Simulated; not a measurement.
# Reading a saddle point

A first-order saddle point of C2H7BO2, closed shell, PBE0-D4/def2-TZVP, with one imaginary mode of 637i cm⁻¹:

B1  (-0.576, 0.033, 0.302)
C2  (1.132, -0.437, -0.161)
C3  (0.698, 0.599, -0.965)
H4  (-0.890, 0.980, -0.482)
O5  (-0.565, 0.623, 1.594)
O6  (-1.315, -1.149, 0.000)
H7  (1.073, -1.457, -0.513)
H8  (1.758, -0.223, 0.693)
H9  (0.319, 0.406, -1.961)
H10  (0.990, 1.622, -0.762)
H11  (-0.368, -0.037, 2.261)
H12  (-2.255, -0.961, -0.005)
(Å)

Basis: def2-TZVPP and def2-QZVPP; cores frozen in the correlated methods. Extrapolation: Hartree–Fock as exp(−7.88 √X), correlation as X^−2.97.

Task: Which contacts change along the imaginary mode, and what lies on either side? (A judgement: the text doesn't fix the answer.)

Result: Computed: The step is C₂H₇BO₂ ([CH3][CH2][B]([OH])[OH]) → BH₃O₂ ([OH][BH][OH]) + C₂H₄ (C=C), with the molecules in contact on both sides. Shortening one way: B1–H4; lengthening the same way: B1–C2, C3–H4.
```csv
pair,one side (Å),saddle (Å),other side (Å)
B1–H4,2.88,1.27,1.20
B1–C2,1.57,1.83,3.89
C3–H4,1.09,1.70,5.07
```

Task: Which side is lower, and how far does the saddle lie above each? (To be estimated.)

Result: By the calculation: The side with B1–C2, C3–H4 short is lower by 1.327 eV; the saddle lies 3.048 eV above it and 1.721 eV above the other (CCSD(T) at an estimated basis limit (MP2 extrapolated from triple and quadruple zeta, plus CCSD(T) − MP2 in triple zeta); electronic energies).

T1 diagnostic: at most 0.013.

Labels in which every atom is bracketed show which atoms are joined, not bond orders.

For scale, one of the runs: CCSD(T)/def2-TZVPP, 253 basis functions (an equivalent command: `dft run in.yaml --threads 4`). Hardware: 4 CPU threads, shared host. Wall time 2.9 min; peak host memory 6 GiB.
